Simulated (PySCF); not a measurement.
Ligands exchanged one at a time, B H-OH. All species are isolated molecules in the gas phase. One relaxed conformer stands for each flexible species; it need not be the lowest. Boric acid (`OB(O)O`) is here in a polar conformer (dipole 3.0 D with B3LYP), not in its symmetric C3h form, which has no dipole. Strings in code marks are SMILES.

The S1 excitation (TDA) from two functionals at the same geometries (PBE0-D4/def2-TZVP), both in PySCF: PBE-D3(BJ)/def2-TZVP and B3LYP-D3(BJ)/def2-TZVP. B3LYP has the VWN-RPA correlation part, as in Gaussian. Excitations are Tamm–Dancoff values on a coarser integration grid. The basis has no diffuse functions, so Rydberg states are missing or too high.

| species | B3LYP-D3(BJ)/def2-TZVP (eV) |
|---|---|
| 1 of 3 H replaced by OH (`BO`) | 6.47 |
| 2 of 3 H replaced by OH (`B(O)O` (H–O–B–O torsion 0°, O–B–O–H torsion 180°)) | 8.40 |
| 3 of 3 H replaced by OH (`OB(O)O`) | 7.54 |

**Question.** What does PBE-D3(BJ)/def2-TZVP give for each?

**Answer.** 
- 1 of 3 H replaced by OH (`BO`): 6.15
- 2 of 3 H replaced by OH (`B(O)O` (H–O–B–O torsion 0°, O–B–O–H torsion 180°)): 7.88
- 3 of 3 H replaced by OH (`OB(O)O`): 6.76
Over these rows, drawn at random from the members with no instability flagged (it was tested for open shells, ions and some series alone), PBE minus B3LYP-D3(BJ): mean -0.54 eV, from -0.78 eV to -0.32 eV.
